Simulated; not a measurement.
Results of a calculation; reference values are marked as such.
All-electron atom: neutral copernicium in [Rn] 5f14 6d9.75 7s2 6f0.25 (fractional occupations, a model configuration). Code: a radial shooting solver on a logarithmic mesh with Libxc functionals. Model: Dirac Kohn-Sham, LDA (Slater exchange, Perdew-Wang correlation), spin-unpolarised, spherical densities, point nucleus; open shells are shared between the two j in proportion to 2j + 1.

Spin-orbit splittings of the eigenvalues, e(l+1/2) - e(l-1/2), with zeta = 2 splitting/(2l+1) and mean radii in bohr:

| shell | occ. | splitting (eV) | zeta (eV) | <r> j=l-1/2 | <r> j=l+1/2 |
|---|---|---|---|---|---|
| 2p | 6 | 10900 | 7264 | 0.03116 | 0.04462 |
| 3p | 6 | 2635 | 1757 | 0.09852 | 0.1225 |
| 3d | 10 | 447.2 | 178.9 | 0.1044 | 0.1109 |
| 4p | 6 | 750.5 | 500.3 | 0.2244 | 0.2684 |
| 4d | 10 | 120.3 | 48.11 | 0.2597 | 0.2713 |
| 4f | 14 | 35.37 | 10.11 | 0.2505 | 0.2559 |
| 5p | 6 | 215.6 | 143.7 | 0.4602 | 0.5469 |
| 5d | 10 | 30.23 | 12.09 | 0.5785 | 0.6044 |
| 5f | 14 | 6.322 | 1.806 | 0.7036 | 0.7207 |
| 6p | 6 | ? | ? | 0.9918 | 1.231 |
| 6d | 9.75 | 3.252 | 1.301 | 1.652 | 1.803 |
| 6f | 0.25 | 1.711e-08 | 4.889e-09 | 39.60 | 39.60 |

Estimate the 6p splitting.

Answer. 44.45 eV (zeta = 29.63 eV).

Run time: the calculation behind this took 0.43 s of wall time on one thread (processor not recorded).
